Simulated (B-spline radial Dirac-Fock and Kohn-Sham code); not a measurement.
Magnetic form factor of the 4f shell of No⁴⁷⁺

System: nobelium as No⁴⁷⁺, configuration 1s2 2s2 2p6 3s2 3p6 3d10 4s2 4p6 4d10 4f9.

The run's input, task.json:

```json
{"items": [{
  "Z": 102,
  "q": 47,
  "cfg": [[1, 0, 2], [2, 0, 2], [2, 1, 6], [3, 0, 2], [3, 1, 6], [3, 2, 10], [4, 0, 2], [4, 1, 6], [4, 2, 10], [4, 3, 9]],
  "A": 259,
  "rrms": 5.8989,
  "do": ["scatter"],
  "s": [0.0, 0.07, 0.08, 0.1, 0.12, 0.15, 0.18, 0.22, 0.27, 0.32, 0.39, 0.47, 0.57, 0.69, 0.84, 1.01, 1.23, 1.48, 1.8, 2.17, 2.63, 3.18, 3.85],
  "pz": [0, 0.1, 0.2, 0.3, 0.4, 0.5, 0.6, 0.8, 1.0, 1.2, 1.4, 1.6, 1.8, 2.0, 2.5, 3.0, 4.0, 5.0, 7.0, 10.0, 15.0, 20.0, 30.0, 40.0, 60.0, 100.0],
  "hv_scatter": [2000, 8047.8, 10000, 30000, 100000, 200000, 500000, 1000000]
}]}
```

Launch: `python xray_run.py task.json out`

Model: Dirac-Fock densities. Program: a radial B-spline solver. ⟨j_K⟩ is the integral of the 4f radial density with the spherical Bessel function j_K(4πsr), s = sin θ/λ.

Hund's rules give S = 5/2, L = 5, J = 15/2 for 4f9, so g = 1.333, and the dipole approximation is F = ⟨j0⟩ + C₂⟨j2⟩ with C₂ = (2 − g)/g = 0.500.

| s (Å⁻¹) | ⟨j0⟩ | ⟨j2⟩ | ⟨j4⟩ | ⟨j6⟩ | F (dipole) |
| --- | --- | --- | --- | --- | --- |
| 0 | 1.0000 | 0.0000 | 0.0000 | 0.0000 | 1.0000 |
| 0.07 | 0.9970 | 0.0012 | 0.0000 | 0.0000 | 0.9976 |
| 0.08 | 0.9961 | 0.0016 | 0.0000 | 0.0000 | 0.9969 |
| 0.1 | 0.9939 | 0.0024 | 0.0000 | 0.0000 | 0.9951 |
| 0.12 | 0.9912 | 0.0035 | 0.0000 | 0.0000 | 0.9930 |
| 0.15 | 0.9863 | 0.0054 | 0.0000 | 0.0000 | 0.9891 |
| 0.18 | 0.9804 | 0.0078 | 0.0000 | 0.0000 | 0.9843 |
| 0.22 | 0.9708 | 0.0116 | 0.0001 | 0.0000 | 0.9766 |
| 0.27 | 0.9564 | 0.0173 | 0.0001 | 0.0000 | 0.9650 |
| 0.32 | 0.9393 | 0.0240 | 0.0002 | 0.0000 | 0.9513 |
| 0.39 | 0.9111 | 0.0349 | 0.0005 | 0.0000 | 0.9285 |
| 0.47 | 0.8734 | 0.0492 | 0.0010 | 0.0000 | 0.8980 |
| 0.57 | 0.8192 | 0.0694 | 0.0021 | 0.0000 | 0.8539 |
| 0.69 | 0.7460 | 0.0956 | 0.0043 | 0.0001 | 0.7938 |
| 0.84 | 0.6465 | 0.1291 | 0.0086 | 0.0004 | 0.7111 |
| 1.01 | 0.5298 | 0.1647 | 0.0161 | 0.0010 | 0.6122 |
| 1.23 | 0.3844 | 0.2015 | 0.0296 | 0.0027 | 0.4852 |
| 1.48 | 0.2408 | 0.2259 | 0.0490 | 0.0064 | 0.3537 |

Radial moments of the shell: ⟨r²⟩ = 0.08290, ⟨r⁴⟩ = 0.01099, ⟨r⁶⟩ = 0.002139 in powers of bohr.

Values without a named source are computed, but for edge energies of neutral atoms, which are taken from tables.
